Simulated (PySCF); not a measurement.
C$_{3}$H$_{8}$In, charge +1, triplet, geometry from GFN2-xTB of the parent state (such geometries of metal compounds can be far from the true shape) (a state made from the parent by changing its charge; the spin is typed, not shown lowest) (core potentials on In).

PySCF was given this input:
```python
from pyscf import gto, scf, dft

mol = gto.M(
    atom='''
In    0.180383    0.451338    0.200769
C    -1.561851    1.146072    1.674964
H    -1.894097    0.254443    2.206083
H    -2.386511    1.537348    1.079984
H    -1.243701    1.899721    2.392665
C    -0.155828   -1.704880   -0.895024
C     0.835226   -2.012747   -1.996975
H    -1.178863   -1.649088   -1.274179
H    -0.111466   -2.444806   -0.092684
H     1.853456   -2.044741   -1.606074
H     0.790707   -1.255953   -2.782148
H     0.626431   -2.983154   -2.459134
''',
    basis='def2-sv(p)',
    ecp={'In': 'def2-sv(p)'},
    charge=1,
    spin=2,
    verbose=4,
)

mf = dft.ROKS(mol)
mf.xc = 'm062x'
mf.kernel()
```

What does this run give for the number of basis functions, <S^2>, total energy, nuclear repulsion energy, Mulliken (on the basis functions themselves) charges in atom order?


The number of basis functions is 84 and the <S^2> is 2.000. The total energy is -308.6650 Eh and the nuclear repulsion energy is 166.0170 Eh. The Mulliken (on the basis functions themselves) charges in atom order comes out as In1 0.74, C2 -0.59, H3 0.22, H4 0.22, H5 0.23, C6 -0.45, C7 -0.36, H8 0.21, H9 0.21, H10 0.18, H11 0.18, H12 0.21.

These values belong to the state on which the SCF converged, which isn't shown to be the lowest.
